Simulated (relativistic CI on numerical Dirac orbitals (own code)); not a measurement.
Hyperfine structure of Th66+, mass number 229

Computed by Dirac-Coulomb-Breit CI, separate exchange-only KLI orbitals for each configuration, a model potential for QED, unscaled Slater integrals (own radial code, finite nucleus).

CI space (outside the closed core [Ne]): 3s2 3p6 3d6, 3s2 3p5 3d7, 3s2 3p4 3d8, 3s 3p6 3d7, 3p6 3d8, 3s 3p5 3d8, 3s2 3p6 3d5 4s, 3s2 3p6 3d5 4p, 3s2 3p4 3d7 4s, 3s2 3p6 3d5 4d, 3s2 3p5 3d6 4s, 3s2 3p6 3d5 4f, 3s2 3p6 3d4 4s2, 3s 3p6 3d6 4s, 3p6 3d7 4s, 3s2 3p6 3d5 5s. Levels of other configurations are missing.

Nuclear spin I = 5/2, μ = 0.46 μN, Q = 3.11 b (tables of Stone and Pyykkö). The electronic factors are computed for point nuclear moments, without core polarisation or the Bohr-Weisskopf and QED corrections.

```tsv
Level	E (eV)	A (MHz)	B (MHz)
3s2 3p6 3d6 5D_3	169.306	9928	-2440
3s2 3p6 3d6 3H_6	178.786	20870	-459000
3s2 3p6 3d6 3G_5	179.329	18630	233000
3s2 3p6 3d6 3P_1	212.031	8352	317000
```

Levels with J = 0, under 50 % of one LS term, or S terms without an open s electron are left out. Small factors come from cancelling terms and can be off by tens of per cent or more.

At this charge energies of transitions that change n are usually good to better than 1 %, and those within a shell (Δn = 0) to a few per cent.

Q: Give the hyperfine levels of 3s2 3p6 3d6 5D_3 relative to its centre of gravity.

A: With K = F(F + 1) − I(I + 1) − J(J + 1), E = AK/2 + B[¾K(K + 1) − I(I + 1)J(J + 1)]/[2I(2I − 1)J(2J − 1)]: F = 1/2: -100700, F = 3/2: -85190, F = 5/2: -59520, F = 7/2: -24090, F = 9/2: 20590, F = 11/2: 73850 MHz.

LS names give the leading component of a level, which can be under half, so a name can repeat, a term be missing and a line seem to break the LS rules.

The calculation behind this took 1.6 s of wall time on one thread (processor not recorded).
